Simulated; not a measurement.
Consider the formal exchange of groups at a C–Cl bond: `FB(Cl)CCl` + CH₄ → `CCB(F)Cl` + HCl.

Isolated molecules relaxed with PBE0-D4/def2-TZVP; ΔE leaves out vibrations. CCSD(T)/CBS adds triple-zeta CCSD(T) − MP2 to the extrapolated MP2 energy (def2 sets, frozen cores). This one scheme is used for every species. DFT in def2-TZVPP. HSE06 is defined as in plane-wave codes. One conformer a species, not always the lowest.

```json
{"level": "BLYP-D4", "ΔE (kJ/mol)": "-15.8"}
{"level": "HSE06-D4", "ΔE (kJ/mol)": "-25.5"}
{"level": "B2PLYP", "ΔE (kJ/mol)": "-23.1"}
{"level": "r2SCAN0", "ΔE (kJ/mol)": "-26.7"}
{"level": "BHLYP", "ΔE (kJ/mol)": "-25.4"}
{"level": "MP2/def2-TZVPP", "ΔE (kJ/mol)": "-27.7"}
{"level": "MP2/def2-QZVPP", "ΔE (kJ/mol)": "-27.3"}
{"level": "MP2/CBS(def2)", "ΔE (kJ/mol)": "-26.8"}
```

(1) What does CCSD(T)/CBS give? (Estimate.)

(2) What do rigid-rotor, harmonic-oscillator terms from PBE0-D4/def2-TZVP frequencies (298.15 K, 1 bar) make of the CCSD(T)/CBS value? (An estimate is asked.)

Largest T1 diagnostic among the species: 0.011.

Results:

(1) The program gave: -27.3 kJ/mol. The listed levels differ from it by 11.5, 1.8, 4.2, 0.6, 1.9, -0.4, 0.0, 0.5 kJ/mol.

(2) The calculation gave: ΔZPE = -3.5 kJ/mol, ΔH = -30.7 kJ/mol, ΔS = 2 J/(mol·K), ΔG = -31.3 kJ/mol. Modes under 50 cm⁻¹ make the entropy rough.

From BLYP to BHLYP (50 % exact exchange), in def2-TZVPP and without D4, ΔE moves by −9.3 kJ/mol. At CCSD(T), def2-SVP lies −6.9 kJ/mol from the extrapolated value and def2-TZVPP −0.8 kJ/mol.

CCSD(T)/CBS has its own doubt, a few kJ/mol and more with outer-core shells, so smaller differences from it don't rank the levels.

Wall times of runs on species here (2 to 10 atoms): BLYP-D4/def2-TZVPP single point (4 runs), 0.2 to 2.8 s each; CCSD(T)/def2-SVP single point (4 runs), 0.1 to 3.9 s each; MP2/def2-QZVPP single point (2 runs), 13 to 22 s each; PBE0-D4/def2-TZVP vibrational analysis (4 runs), 1.5 s to 2.5 min each. They ran on 2 to 4 threads of Arm Neoverse V1 or Arm Neoverse V2 (where recorded). Some hosts were shared with other jobs. The program was a development build.
